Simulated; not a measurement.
All-electron atom: Fr3+ in [Hg] 6p3.5 6d0.5 (fractional occupations, a model configuration).

Calculated with a radial shooting solver on a logarithmic mesh with Libxc functionals: scalar-relativistic Kohn-Sham, B86b exchange with PBE correlation, spin-polarised, spherical densities, point nucleus; open shells are filled with parallel spins first (spin-orbit coupling, left out, can overturn this in heavy ions).

Energy parts (Ry):
total: -48515.5948
kinetic: 55907.5147
electron-nucleus: -121733.8953
Hartree: 18167.9137
exchange-correlation: -857.1279

Orbitals (lengths in bohr, moments of r in powers of bohr; r(max) is where P^2 peaks):
\begin{tabular}{lrrrr}
orbital & occ. & eigenvalue (Ry) & r(max) & <1/r> \\ \hline
1s up & 1 & -7457.025 & 0.008941 & 111.6 \\
1s down & 1 & -7457.019 & 0.008941 & 111.6 \\
2s up & 1 & -1365.921 & 0.05249 & 26.26 \\
2s down & 1 & -1365.918 & 0.05249 & 26.26 \\
2p up & 3 & -1154.363 & 0.04426 & 22.50 \\
2p down & 3 & -1154.359 & 0.04426 & 22.50 \\
3s up & 1 & -338.5724 & 0.1482 & 9.710 \\
3s down & 1 & -338.5687 & 0.1482 & 9.710 \\
3p up & 3 & -278.9771 & 0.1497 & 8.639 \\
3p down & 3 & -278.9730 & 0.1497 & 8.639 \\
3d up & 5 & -222.9541 & 0.1221 & 8.065 \\
3d down & 5 & -222.9500 & 0.1221 & 8.065 \\
4s up & 1 & -83.56656 & 0.3315 & 4.211 \\
4s down & 1 & -83.56028 & 0.3315 & 4.211 \\
4p up & 3 & -64.06988 & 0.3519 & 3.747 \\
4p down & 3 & -64.06333 & 0.3519 & 3.747 \\
4d up & 5 & -42.99374 & 0.3561 & 3.380 \\
4d down & 5 & -42.98640 & 0.3561 & 3.381 \\
4f up & 7 & -20.11786 & 0.3143 & 3.019 \\
4f down & 7 & -20.10980 & 0.3143 & 3.019 \\
5s up & 1 & -18.46354 & 0.7036 & 1.842 \\
5s down & 1 & -18.44516 & 0.7037 & 1.842 \\
5p up & 3 & -12.70802 & 0.7823 & 1.589 \\
5p down & 3 & -12.68980 & 0.7825 & 1.590 \\
5d up & 5 & -6.38289 & 0.9062 & 1.275 \\
5d down & 5 & -6.35008 & 0.9057 & 1.280 \\
5f up & 0 & -1.33010 & 1.545 & 0.6306 \\
5f down & 0 & -1.19760 & 1.462 & 0.6432 \\
6s up & 1 & -4.15563 & 1.563 & 0.7606 \\
6s down & 1 & -4.00811 & 1.548 & 0.7705 \\
6p up & 3 & -2.84346 & 1.865 & 0.6196 \\
6p down & 0.5 & -2.66999 & 1.851 & 0.6216 \\
6d up & 0.5 & -1.51752 & 2.545 & 0.4389 \\
6d down & 0 & -1.37080 & 2.602 & 0.4240 \\
7s up & 0 & -1.46718 & 3.444 & 0.3528 \\
7s down & 0 & -1.36619 & 3.474 & 0.3457 \\
7p up & 0 & -1.10589 & 4.197 & 0.2904 \\
\end{tabular}

The highest occupied level is 6d up at -20.647 eV. Summed over all electrons, <r^2> = 51.94 bohr^2, which gives a Langevin (diamagnetic) susceptibility term of -41.1 x 10^-6 cm^3/mol. Spin moment in Bohr magnetons: 3.

The calculation behind this took 0.31 s of wall time on one thread (processor not recorded).
